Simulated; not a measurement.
`C[Si](Cl)(Cl)I` + H₂S → `C[Si](S)(Cl)Cl` + HI at 500 K and 1 bar (ligand exchange at the Si–I bond).

Gas-phase electronic energies from the program, PBE0-D4/def2-TZVP geometries. CCSD(T)/CBS adds triple-zeta CCSD(T) − MP2 to the extrapolated MP2 energy (def2 sets, frozen cores). This one scheme is used for every species. def2 core potentials past Kr. For I outer-core shells are correlated without core-valence functions, which leaves a few kJ/mol of doubt a bond. One conformer a species, not always the lowest.

```json
{"species": "`C[Si](Cl)(Cl)I`", "CCSD(T)/CBS energy (Eh)": "-1546.10079", "H − E (kJ/mol)": "155.8", "S (J/(mol·K))": "440.0"}
{"species": "H₂S", "CCSD(T)/CBS energy (Eh)": "-398.97279", "H − E (kJ/mol)": "57.0", "S (J/(mol·K))": "224.0"}
{"species": "`C[Si](S)(Cl)Cl`", "CCSD(T)/CBS energy (Eh)": "-1647.02782", "H − E (kJ/mol)": "182.3", "S (J/(mol·K))": "438.3"}
{"species": "HI", "CCSD(T)/CBS energy (Eh)": "-298.03592", "H − E (kJ/mol)": "28.6", "S (J/(mol·K))": "221.6"}
```

H − E and S are ideal-gas, rigid-rotor, harmonic terms from PBE0-D4/def2-TZVP, for one conformer and one mirror image of each species. 1 Eh = 2625.50 kJ/mol, R = 8.31446 J/(mol·K).

Task: By hand: ΔE, ΔH, ΔS and ΔG.

Result: ΔE = (-1647.02782) + (-298.03592) − (-1546.10079) − (-398.97279) = 0.00984 Eh = 25.8 kJ/mol. Δ(H − E) = 182.3 + 28.6 − 155.8 − 57.0 = -1.9, so ΔH = 23.9 kJ/mol. ΔS = 438.3 + 221.6 − 440.0 − 224.0 = -4.1 J/(mol·K). ΔG = 23.9 − 500 × (-4.1)/1000 = 25.9 kJ/mol.

Task: By hand: the equilibrium constant, and the temperature at which ΔG would vanish if ΔH and ΔS stayed fixed.

Result: log₁₀ K = −ΔG/(RT ln 10) = -2.7. ΔH and −TΔS have one sign here, so there is no such temperature.

The number of gas molecules stays the same, so ΔS is small and ΔH decides. A doubt of 5 kJ/mol in ΔE shifts log₁₀ K by 0.5 here. Other conformers and mirror images would add mixing entropy, several J/(mol·K) or more a flexible species. These are equilibria of isolated gas molecules and say nothing of rates. Largest T1 diagnostic: 0.010 (customary marks: 0.02 for closed shells, 0.045 for open ones).

ΔS is within the doubt of such terms, so its sign, and with it that verdict, could turn.

Wall times of runs on species here (2 to 9 atoms): PBE0-D4/def2-TZVP relaxation (4 runs), 0.6 to 32 s each; PBE0-D4/def2-TZVP vibrational analysis (4 runs), 2.9 s to 2.3 min each. They ran on 2 to 4 threads of Arm Neoverse V2 or Intel Xeon Platinum 8581C (where recorded). Some hosts were shared, and the program was a development build.
